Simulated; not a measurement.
`BC(O)(F)Cl` → `OBC(F)Cl`  (isomerisation)

Gas-phase electronic energies from the program, PBE0-D4/def2-TZVP geometries. CCSD(T)/CBS adds triple-zeta CCSD(T) − MP2 to the extrapolated MP2 energy (def2 sets, frozen cores). Functionals use def2-TZVPP. One conformer a species, not always the lowest. Close contacts that the SMILES don't draw, and that count in the energies: O···B 1.81 Å in `BC(O)(F)Cl`.

```csv
level,ΔE (kJ/mol)
PBE0,-209.6
r2SCAN0,-213.5
RPA@PBE/def2-TZVPP,-209.4
HF/def2-QZVPP,-239.9
```

(1) What does CCSD(T)/CBS give? (Estimate.)

(2) What do rigid-rotor, harmonic-oscillator terms from PBE0-D4/def2-TZVP frequencies (298.15 K, 1 bar) make of the CCSD(T)/CBS value? (An estimate is asked.)

Largest T1 diagnostic among the species: 0.013.

## Answers

(1) Computed: -217.2 kJ/mol. The listed levels differ from it by 7.6, 3.7, 7.8, -22.7 kJ/mol.

(2) The calculation gave: ΔZPE = +8.7 kJ/mol, ΔH = -208.4 kJ/mol, ΔS = 7 J/(mol·K), ΔG = -210.6 kJ/mol.

From BLYP to BHLYP (50 % exact exchange), in def2-TZVPP and without D4, ΔE moves by −11.7 kJ/mol. Leaving LDA and LC-ωPBE aside and taking each functional with its dispersion term where it has one, the values, not all of them listed here, spread over 25.9 kJ/mol, from BHLYP-D4 to revPBE-D4. LDA lies +8.7 kJ/mol from PBE without D4. In def2-TZVPP, CCSD(T) changes the Hartree–Fock value by +24.7 kJ/mol (the triples alone add +4.6 kJ/mol) and MP2 changes it by +24.1 kJ/mol.

CCSD(T)/CBS has its own doubt, a few kJ/mol and more with outer-core shells, so smaller differences from it don't rank the levels.

Wall times of runs on species here (8 atoms): revPBE-D4/def2-TZVPP single point (2 runs), 2.5 to 2.8 s each; LC-wPBE/def2-TZVPP single point (2 runs), 3.1 to 3.3 s each; PBE0-D4/def2-TZVPP single point (2 runs), 3.6 to 3.8 s each; MP2/def2-QZVPP single point (2 runs), 22 to 33 s each; PBE0-D4/def2-TZVP relaxation (2 runs), 39 to 66 s each; PBE0-D4/def2-TZVP vibrational analysis (2 runs), 2.3 to 2.6 min each. They ran on 2 threads of Arm Neoverse V1. The hosts were shared with other jobs. The program was a development build.
